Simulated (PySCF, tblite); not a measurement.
Calculations on `C(=C)(C)C(=O)Br`, in the order of a workflow; each names the level of the geometry that it ran on. Settings lines and outputs come from a driver script.

Compound: C4H5BrO.
Atom-mapped SMILES: `[CH2:1]=[C:2]([CH3:3])[C:4](=[O:5])[Br:6]` (hydrogens: H7, H8 on C1; H9, H10, H11 on C3)

Step 1: GFN2-xTB geometry optimisation, gas phase (tblite 0.8.0) (from a force-field or distance-geometry start)
```json
{"job": {"kind": "relax", "xc": "GFN2-xTB", "basis": "xTB"}, "charge": 0, "multiplicity": 1}
```
```
step      E/eV     max force
  0    -523.14780    2.375
  1    -523.18222    2.249
  2    -523.22468    0.468
...
 16    -523.27617    0.046
 17    -523.27631    0.035
 18    -523.27640    0.032
 19    -523.27645    0.018
 20    -523.27647    0.010
```

Energy lowered by 3.0 kcal/mol over 20 steps; largest atomic force 0.010 eV/Å at the end. «max force» is the largest atomic force in eV/Å.

Step 2: GFN2-xTB harmonic vibrations, gas phase (tblite 0.8.0) (on the GFN2-xTB geometry)
```json
{"job": {"kind": "ir", "xc": "GFN2-xTB", "basis": "xTB"}, "charge": 0, "multiplicity": 1}
```
```
(table of modes left out)
```

27 modes from 24 to 3144 cm⁻¹ (unscaled, harmonic); zero-point energy 49.0 kcal/mol; all wavenumbers are real at this level.

Step 3: TDDFT B3LYP/def2-SVPD, vertical, gas phase, core orbitals frozen in the response (PySCF 2.14.0, density-fitted response routines) (on the GFN2-xTB geometry)
```json
{"job": {"kind": "uv", "xc": "B3LYP", "basis": "def2-SVPD", "nstates": 8, "ntriplets": 3}, "charge": 0, "multiplicity": 1}
```
```
...
Static polarisability (au): isotropic 75.817, principal 51.497 83.080 92.873
Singlet excitations
state   eV       nm        f      main configurations
  1   3.9930    310.5   0.00016   H->L 0.90, H-2->L 0.09
  2   4.5926    270.0   0.00022   H-2->L 0.90, H->L 0.10
  3   4.6528    266.5   0.02526   H-1->L 0.89, H-3->L 0.08
  4   5.7139    217.0   0.18917   H-3->L 0.77, H-1->L 0.09
  5   6.2093    199.7   0.03009   H->L+1 0.82, H-2->L+1 0.12
  6   6.2869    197.2   0.00164   H-1->L+1 0.96
  7   6.9135    179.3   0.00008   H-3->L+1 0.88
  8   6.9717    177.8   0.00021   H-4->L 0.84
Triplet excitations (Tamm-Dancoff, eV): 3.5256 3.6825 4.3465
```

HOMO -7.84 eV, LUMO -2.58 eV; lowest singlet 3.99 eV; lowest triplet 3.53 eV (Tamm–Dancoff); mean polarisability 75.8 au.

Hardware: one thread, Arm Neoverse V1 (aarch64), on a shared host. Cost: 37 s (grids of density and orbitals included), 0.74 GiB resident at most.

Geometry of the electronic-property runs (GFN2-xTB):
```
atom  x, y, z in Å
C1    -1.1216   -0.9083    0.2498
C2    -0.1313   -0.0508    0.0173
C3     1.3146   -0.4474   -0.0218
C4    -0.3258    1.3808   -0.2285
O5     0.5051    2.1982   -0.4393
Br6   -2.2064    1.9979   -0.2013
H7    -0.9165   -1.9506    0.4239
H8    -2.1560   -0.6128    0.2759
H9     1.7416   -0.2019   -0.9930
H10    1.8736    0.1091    0.7290
H11    1.4281   -1.5114    0.1620
```

 (This holds for the electronic-property runs.)

One conformer stands for the species.
